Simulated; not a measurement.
# Molecular dynamics of Be27NO

Input file:

```yaml
accuracy: low
crystal:
  lattice:
    - [6.87, 0.0, 0.0]
    - [3.435, 5.949595, 0.0]
    - [0.0, 0.0, 17.58843]
  atoms:
    - { symbol: Be, position: [0.0, 0.0, 0.0568556] }
    - { symbol: Be, position: [0.3333333, 0.0, 0.0568556] }
    - { symbol: Be, position: [0.6666667, 0.0, 0.0568556] }
    - { symbol: Be, position: [0.0, 0.3333333, 0.0568556] }
    - { symbol: Be, position: [0.3333333, 0.3333333, 0.0568556] }
    - { symbol: Be, position: [0.6666667, 0.3333333, 0.0568556] }
    - { symbol: Be, position: [0.0, 0.6666667, 0.0568556] }
    - { symbol: Be, position: [0.3333333, 0.6666667, 0.0568556] }
    - { symbol: Be, position: [0.6666667, 0.6666667, 0.0568556] }
    - { symbol: Be, position: [-0.1111111, 0.2222222, 0.1588667] }
    - { symbol: Be, position: [0.2222222, 0.2222222, 0.1588667] }
    - { symbol: Be, position: [0.5555556, 0.2222222, 0.1588667] }
    - { symbol: Be, position: [-0.1111111, 0.5555556, 0.1588667] }
    - { symbol: Be, position: [0.2222222, 0.5555556, 0.1588667] }
    - { symbol: Be, position: [0.5555556, 0.5555556, 0.1588667] }
    - { symbol: Be, position: [-0.1111111, 0.8888889, 0.1588667] }
    - { symbol: Be, position: [0.2222222, 0.8888889, 0.1588667] }
    - { symbol: Be, position: [0.5555556, 0.8888889, 0.1588667] }
    - { symbol: Be, position: [0.0, 0.0, 0.2608777] }
    - { symbol: Be, position: [0.3333333, 0.0, 0.2608777] }
    - { symbol: Be, position: [0.6666667, 0.0, 0.2608777] }
    - { symbol: Be, position: [0.0, 0.3333333, 0.2608777] }
    - { symbol: Be, position: [0.3333333, 0.3333333, 0.2608777] }
    - { symbol: Be, position: [0.6666667, 0.3333333, 0.2608777] }
    - { symbol: Be, position: [0.0, 0.6666667, 0.2608777] }
    - { symbol: Be, position: [0.3333333, 0.6666667, 0.2608777] }
    - { symbol: Be, position: [0.6666667, 0.6666667, 0.2608777] }
    - { symbol: "N", position: [0.5482618, 0.8928143, 0.4501306] }
    - { symbol: O, position: [0.5482618, 0.8928143, 0.5172202] }
basis:
  ecutwfc: 420.0
kpoints:
  mp_grid: { grid: [3, 3, 1] }
hamiltonian:
  xc: pbe
scf:
  occupations: { method: fermi_dirac, width: 0.05 }
  lower_state_search: "off"
md:
  timestep: 1.5
  n_steps: 260
  ensemble: nve
  initial_velocities: zero
  seed: 806448
  initial_site_velocities:
    - { site: 27, velocity: [0.00729, 0.0, -0.008688] }
    - { site: 28, velocity: [0.00729, 0.0, -0.008688] }
  constraints: [{ sites: [0, 1, 2, 3, 4, 5, 6, 7, 8] }]
```

Run as:

```bash
$ dft run input.yaml --threads 2 --pin off --max-ram 5120MiB --backend cpu --events-out ev --progress --plain --runs-dir out
```

It starts from an unrelaxed structure (largest force component 3.03 eV/Å).

Output, in part (step lines):

```
md step     0: t =     0.00 fs  T =    77.4 K  F+E_penalty+E_count = -3442.91597498 eV  E_kin = 0.200006 eV  conserved = -3442.71596867 eV  (18 SCF iters)
md step     1: t =     1.50 fs  T =    82.7 K  F+E_penalty+E_count = -3442.93029207 eV  E_kin = 0.213687 eV  conserved = -3442.71660557 eV  (11 SCF iters)
md step     2: t =     3.00 fs  T =    93.4 K  F+E_penalty+E_count = -3442.95956242 eV  E_kin = 0.241408 eV  conserved = -3442.71815484 eV  (12 SCF iters)
md step     3: t =     4.50 fs  T =   100.9 K  F+E_penalty+E_count = -3442.98043073 eV  E_kin = 0.260964 eV  conserved = -3442.71946691 eV  (12 SCF iters)
md step     4: t =     6.00 fs  T =    98.8 K  F+E_penalty+E_count = -3442.97454739 eV  E_kin = 0.255514 eV  conserved = -3442.71903376 eV  (13 SCF iters)
md step     5: t =     7.50 fs  T =    90.3 K  F+E_penalty+E_count = -3442.95029960 eV  E_kin = 0.233474 eV  conserved = -3442.71682584 eV  (11 SCF iters)
md step     6: t =     9.00 fs  T =    87.1 K  F+E_penalty+E_count = -3442.94062632 eV  E_kin = 0.225120 eV  conserved = -3442.71550667 eV  (9 SCF iters)
md step     7: t =    10.50 fs  T =    95.7 K  F+E_penalty+E_count = -3442.96438958 eV  E_kin = 0.247413 eV  conserved = -3442.71697704 eV  (9 SCF iters)
[... lines left out ...]
```

The steps, from the saved trajectory:

```tsv
time (fs)	T (K)	potential energy less start (eV)	conserved less start (meV/atom)
0.0	77	0.000	0.00
12.0	109	-0.085	-0.11
24.0	134	-0.149	-0.10
36.0	149	-0.185	0.00
48.0	189	-0.293	-0.11
60.0	195	-0.308	-0.11
72.0	173	-0.249	-0.01
84.0	195	-0.305	-0.05
96.0	324	-0.640	-0.05
108.0	438	-0.945	-0.47
120.0	512	-1.140	-0.52
132.0	336	-0.674	-0.14
144.0	523	-1.161	-0.30
156.0	598	-1.368	-0.77
168.0	483	-1.052	-0.11
180.0	291	-0.559	-0.27
192.0	422	-0.893	-0.07
204.0	470	-1.026	-0.33
216.0	452	-0.969	-0.05
228.0	463	-1.003	-0.18
240.0	539	-1.201	-0.23
252.0	436	-0.932	-0.19
264.0	549	-1.227	-0.28
276.0	477	-1.036	-0.13
288.0	511	-1.130	-0.35
300.0	356	-0.721	-0.06
312.0	264	-0.486	-0.09
324.0	253	-0.454	-0.01
336.0	331	-0.656	-0.04
348.0	412	-0.865	-0.02
360.0	511	-1.131	-0.32
372.0	376	-0.771	0.01
384.0	443	-0.950	-0.11
```

All steps were run. The conserved energy stayed within 0.78 meV per atom of its start (net change -0.3 meV per atom), so there is no drift, though single steps change it by up to 29 meV in the whole system, a sign of fast motions only just resolved. A run of 0.39 ps of so small a system gives no equilibrium averages. Limits of this set-up: coarse k mesh, thin slab, slab without dipole correction, odd electron count without spin, low accuracy level.

Mean squared displacements from the first frame to the last: Be 0.02 Å², N 6.94 Å², O 6.58 Å².

Last frame:

```xyz
29
Lattice="6.8700 0.0000 0.0000 3.4350 5.9496 0.0000 0.0000 0.0000 17.5884" Properties=species:S:1:pos:R:3
Be 0.000 0.000 1.000
Be 2.290 0.000 1.000
Be 4.580 0.000 1.000
Be 1.145 1.983 1.000
Be 3.435 1.983 1.000
Be 5.725 1.983 1.000
Be 2.290 3.966 1.000
Be 4.580 3.966 1.000
Be 6.870 3.966 1.000
Be -0.115 1.296 2.922
Be 2.223 1.235 2.931
Be 4.547 1.436 2.887
Be 1.121 3.273 2.813
Be 3.350 3.272 2.929
Be 5.585 3.218 2.682
Be 2.303 5.245 2.819
Be 4.545 5.301 2.858
Be 6.782 5.199 2.771
Be -0.027 -0.054 4.683
Be 2.279 -0.040 4.664
Be 4.459 -0.023 4.610
Be 1.145 1.822 4.856
Be 3.394 1.884 4.720
Be 5.683 1.978 4.719
Be 2.346 3.958 4.529
Be 4.459 3.933 4.800
Be 6.663 3.926 4.578
N 7.943 4.380 5.717
O 7.697 4.326 6.893
```

The run took 17 min on 2 threads of Intel(R) Xeon(R) 6975P-C (Granite Rapids), on a shared host, peak memory 1.2 GiB.
